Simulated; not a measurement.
Reaction (formal exchange of groups at a C–Te bond): `C[Te][GeH3]` + `O[CH2][GaH2]` → `[CH3][GaH][CH2]O` + `[GeH3][TeH]`

Calculated with an electronic-structure code (gas phase, PBE0-D4/def2-TZVP geometries, no zero-point term in ΔE). CBS: MP2 limit from def2 TZ/QZ plus the TZ coupled-cluster correction, frozen cores. DFT in def2-TZVPP. def2 core potentials past Kr. For Ga, Ge, Te outer-core shells are correlated without core-valence functions, which leaves a few kJ/mol of doubt a bond. Scalar relativity is left out up to krypton. One conformer a species, not always the lowest.

`C[Te][GeH3]`:

```xyz
9

C    -0.287   -1.623   -0.576
Te    1.342   -0.743    0.515
Ge    0.294    1.578    0.568
H    -1.205   -1.538    0.001
H    -0.036   -2.673   -0.716
H    -0.388   -1.136   -1.543
H     1.264    2.498    1.322
H    -1.063    1.537    1.291
H     0.078    2.101   -0.863
```

`O[CH2][GaH2]`:

Cartesian coordinates in Å:
```
O 1.423 0.185 -0.278
C 0.064 0.633 -0.309
Ga -0.836 -0.924 0.553
H 1.988 0.851 -0.677
H -0.278 0.804 -1.336
H -0.063 1.563 0.256
H -1.313 -2.137 -0.326
H -0.985 -0.975 2.116
```

`[CH3][GaH][CH2]O`:

```xyz
11

C     0.841   -1.506   -0.485
Ga   -0.102   -0.426    0.868
C    -0.798    1.367    0.350
O    -0.760    1.659   -1.043
H     0.552   -1.231   -1.502
H     1.922   -1.353   -0.390
H     0.655   -2.572   -0.344
H    -0.272   -0.941    2.348
H    -0.295    2.153    0.935
H    -1.851    1.423    0.646
H     0.106    1.426   -1.384
```

`[GeH3][TeH]`:

```xyz
6

Ge    0.057    0.638    0.182
Te    0.499   -1.879    0.264
H    -1.426    0.937    0.444
H     0.923    1.237    1.298
H     0.474    1.215   -1.179
H    -0.527   -2.148   -1.010
```

```csv
level,ΔE (kJ/mol)
ωB97X-V,-32.8
BHLYP,-33.1
CAM-B3LYP,-36.0
SCS-MP2/def2-QZVPP,-28.2
```

Q: What does CCSD(T)/CBS give? (Estimate.)

A: The calculation gave: -32.6 kJ/mol. The listed levels differ from it by -0.2, -0.5, -3.4, 4.4 kJ/mol.

Largest T1 diagnostic among the species: 0.012.

Leaving LDA and LC-ωPBE aside and taking each functional with its dispersion term where it has one, the values, not all of them listed here, spread over 6.4 kJ/mol, from r2SCAN-D4 to BHLYP-D4. LDA lies −7.4 kJ/mol from PBE without D4. At CCSD(T), def2-SVP lies −3.6 kJ/mol from the extrapolated value and def2-TZVPP −1.4 kJ/mol.

CCSD(T)/CBS has its own doubt, a few kJ/mol and more with outer-core shells, so smaller differences from it don't rank the levels.

Wall times of runs on species here (6 to 11 atoms): PBE0-D4/def2-TZVPP single point (4 runs), 1.9 to 4.5 s each; LC-wPBE/def2-TZVPP single point (2 runs), 1.8 to 4 s each; CCSD(T)/def2-SVP single point (4 runs), 2.4 to 11 s each; wB97X-V/def2-TZVPP single point (4 runs), 4.5 to 12 s each; PBE0-D4/def2-TZVP relaxation (4 runs), 14 s to 4.6 min each; PBE0-D4/def2-TZVP vibrational analysis (4 runs), 58 s to 3.7 min each. They ran on 2 to 4 threads of various Arm Neoverse and Intel Xeon processors (where recorded). Some hosts were shared with other jobs. The program was a development build.
